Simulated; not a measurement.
Consider the formal exchange of groups at the Si–Si bond: `C[Si@H](O)[Si@H](O)F` + `CF` → `C[SiH](O)CF` + `O[SiH2]F`.

Gas-phase electronic energies from the program, PBE0-D4/def2-TZVP geometries. CBS: MP2 limit from def2 TZ/QZ plus the TZ coupled-cluster correction, frozen cores. This one scheme is used for every species. Functionals use def2-TZVPP. One conformer a species, not always the lowest.

| level | ΔE (kJ/mol) |
| --- | --- |
| r2SCAN0-D4 | -1.5 |
| r2SCANh | -2.0 |
| BHLYP | -7.5 |
| HF/def2-SVP | -6.4 |

Question: What does CCSD(T)/CBS give? (An estimate is asked.)

Answer: The calculation gave: -4.7 kJ/mol. The listed levels differ from it by 3.2, 2.7, -2.8, -1.7 kJ/mol.

Largest T1 diagnostic among the species: 0.012.

The D4 term adds +4.4 kJ/mol with B3LYP and +2.7 kJ/mol with PBE0; it sums over pairs of atoms, weighted by their polarisabilities, and B3LYP, whose exchange is more repulsive, gets the larger term. From PBE to PBE0 (25 % exact exchange), in def2-TZVPP and without D4, ΔE moves by −3.3 kJ/mol.

B3LYP here is the variant with VWN-RPA as its local correlation; programs differ in this.

CCSD(T)/CBS has its own doubt, a few kJ/mol and more with outer-core shells, so smaller differences from it don't rank the levels.

Wall-clock times of runs on species here: PBE0-D4/def2-TZVP vibrational analysis (4 runs), 7.5 s to 2.9 min each. They ran on 2 to 4 threads of Intel Xeon Platinum 8259CL (where recorded), plus one NVIDIA H100 GPU for one of the runs. Some shared hosts and GPUs; development build.
